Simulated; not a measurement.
The numbers below are computed, except where a source is named.
Task: All-electron atom: Sg3+ in [Rn] 5f14 6d3. Code: a radial shooting solver on a logarithmic mesh with Libxc functionals. Model: scalar-relativistic Kohn-Sham, MS2 meta-GGA, spin-unpolarised, spherical densities, finite nucleus; meta-GGA in the generalised Kohn-Sham scheme; Fermi nuclear charge, rms radius 5.97 fm (estimated from 0.836 A^(1/3) + 0.57 fm). Some entries of the table are withheld. Estimate them.

| orbital | occ. | eigenvalue (hartree) | <r^2> (bohr^2) | <r> (bohr) |
|---|---|---|---|---|
| 1s | 2 | -6093.625 | (1) | 0.01087 |
| 2s | 2 | -1209.278 | 0.002490 | 0.04556 |
| 2p | 6 | -942.4170 | 0.002455 | (2) |
| 3s | 2 | -319.7319 | 0.01607 | 0.1183 |
| 3p | 6 | -247.8069 | (3) | 0.1262 |
| 3d | 10 | -198.8486 | 0.01570 | 0.1160 |
| 4s | 2 | -89.09735 | 0.07220 | 0.2529 |
| 4p | 6 | -65.74675 | 0.08857 | 0.2793 |
| 4d | 10 | -47.04150 | 0.09561 | 0.2885 |
| 4f | 14 | -28.91596 | 0.08821 | 0.2762 |
| 5s | 2 | -22.34551 | 0.2866 | (4) |
| 5p | 6 | -14.75745 | (5) | 0.5793 |
| 5d | 10 | -8.15691 | 0.4957 | 0.6612 |
| 6s | 2 | -4.34223 | 1.304 | 1.081 |
| 6p | 6 | (6) | 2.068 | 1.358 |
| 5f | 14 | -2.11974 | 0.8759 | 0.8600 |
| 6d | 3 | -1.06986 | 4.424 | 1.970 |

Result: 
(1) 1s <r^2> (bohr^2): 0.0001701
(2) 2p <r> (bohr): 0.04465
(3) 3p <r^2> (bohr^2): 0.01853
(4) 5s <r> (bohr): 0.5065
(5) 5p <r^2> (bohr^2): 0.3764
(6) 6p eigenvalue (hartree): -2.49806

Cost: the calculation behind this needed 0.16 s of wall time on one thread (processor not recorded).
